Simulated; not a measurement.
Task: Charge is removed step by step from the 3d down level of Kr, starting from [Ar] 3d(up 5, down 5) 4s2 4p6. Calculated with a radial shooting solver on a logarithmic mesh with Libxc functionals: scalar-relativistic Kohn-Sham, PBE, spin-polarised, spherical densities, finite nucleus; Fermi nuclear charge, rms radius 4.1884 fm. At the starting occupation the eigenvalue is -81.402 eV. Estimate the energy to remove one whole electron from this level, the eigenvalue at the end, and how far E(n) bends from a straight line.

Result: Delta-SCF 93.427 eV; final eigenvalue -106.03 eV; the deviation from the straight line is -3.079 eV at 0.5 electron removed, the largest on the grid computed. Slater's transition state (half an electron removed) gives 93.329 eV. Integrating minus the eigenvalue over the occupation (Janak's theorem) gives 93.457 eV. In this scalar-relativistic scheme the density is built from large components alone, so the theorem holds only approximately. The mean slope of the eigenvalue, de/dn, is 24.6 eV per electron.

Cost: 5 timed runs behind this took 0.21 to 0.22 s of wall time each (median 0.22 s), on one thread (processor not recorded).
